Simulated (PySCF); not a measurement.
Compounds:

A. SMILES [C@@]12(OC(F)F)CCCC[C@@H]1O2
B. `CP(C)c1ccccc1`
C. `C(F)(F)C(F)F`

Spectrum 1. ¹H NMR (400 MHz, computed): δ 5.97 (m, 2H). ¹³C{¹H} NMR (computed): δ 117.7 (CH, m).

Spectrum 2. ¹H NMR (400 MHz, computed): δ 6.55 (m, 1H), 3.11 (m, 1H), 2.48 (m, 1H), 2.10 (m, 1H), 2.01 (m, 1H), 1.64 (m, 1H), 1.56 (m, 1H), 1.50 (m, 1H), 1.22 (m, 1H), 1.15 (m, 1H). ¹³C{¹H} NMR (computed): δ 123.4 (CH), 82.2 (C), 58.9 (CH), 32.8 (CH2), 29.3 (CH2), 24.9 (CH2), 23.6 (CH2).

Spectrum 3. ¹H NMR (400 MHz, computed): δ 7.60 (m, 2H), 7.53 (m, 2H), 7.47 (m, 1H), 1.30 (m, 6H). ¹³C{¹H} NMR (computed): δ 153.3 (C), 134.4 (CH), 133.6 (CH), 131.9 (CH), 18.5 (CH3).

Calculated, not measured (PySCF 2.14.0 with density-fitted response routines): NMR shieldings at PBE0/pcSseg-1/GIAO, couplings computed with B3LYP/pcJ-1, coordinates at the GFN2-xTB level. Isolated molecule, rapidly exchanging positions averaged, non-relativistic Hamiltonian, a single conformation.

Scale: ¹H, ¹³C against TMS (reference shieldings calculated alike). Multiplet labels drop J under 1 Hz and among equivalent protons, and merge close values. Unscaled 3J(H,H) run several per cent high. Splittings of carbon signals by F and P are missing where no couplings were computed. Where no couplings were computed, multiplicities follow the n + 1 count of equivalent neighbours, and m marks all less simple cases (inequivalent or close neighbours, rings, F or P nearby). Vicinal couplings that depend on rotamer populations or ring flexing (ring, CH–CH, X–H and H–F types) are those of the one conformer. One-bond C–F couplings are unscaled and too large by tens of Hz. Shifts are as computed. Against solution values, carbons near 30 ppm lie about +3 ppm off and those near 130 ppm about +5 ppm. Of 1211 compounds with measured shifts, 218 miss one by over three times the rms of a fit or turn the order of signals round; such compounds aren't used in these exercises.

Match each spectrum to its structure.

Answers

1–C, 2–A, 3–B.

- Spectrum 1 (C): a single ¹³C signal, at 117.7 ppm (sp3 CH bonded to 2 F); δH 5.97 is the hydrogen on an sp3 CH bonded to 2 F.
- Spectrum 2 (A): 7 ¹³C signals; δC 123.4 is an sp3 CH bonded to 2 F and O; δC 82.2 is an epoxide ring carbon.
- Spectrum 3 (B): 5 ¹³C signals; δC 134.4 is an aromatic CH; δC 133.6 is an aromatic CH.

Wall times: B3LYP/pcJ-1 indirect spin-spin coupling (8 atoms), 33 s; PBE0/pcSseg-1 NMR shielding (3 runs, 8 to 21 atoms), 12 to 68 s each. They ran on one thread of Intel Xeon Platinum 8259CL (where recorded). This isn't a like-for-like benchmark. Some hosts were shared, so the times are rough.
